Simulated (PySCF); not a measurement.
H₃BClN, singlet, geometry from GFN2-xTB.

PySCF was given this input:
```python
from pyscf import gto, scf, mp

mol = gto.Mole()
mol.atom = '''
    B    -0.742075   -0.145454    0.168473
    H    -1.484232   -0.773562    0.818494
    Cl    0.957186   -0.371893    0.340916
    N    -1.191549    0.786020   -0.746715
    H    -2.163621    0.981850   -0.911504
    H    -0.573090    1.339033   -1.317921
'''
mol.basis = 'aug-cc-pvdz'
mol.charge = 0
mol.spin = 0
mol.verbose = 4
mol.max_memory = 1800
mol.build()

mf = scf.RHF(mol)
mf.kernel()

pt = mp.MP2(mf, frozen=7)
pt.kernel()
print('E(MP2) = %.10f' % pt.e_tot)
```

Q: Estimate the SCF-reference dipole moment that MP2/aug-cc-pVDZ (PySCF) returns for this input.

A: 2.51 D

Q: Estimate the SCF-reference HOMO-LUMO gap that MP2/aug-cc-pVDZ returns for this input.

A: 12.56 eV
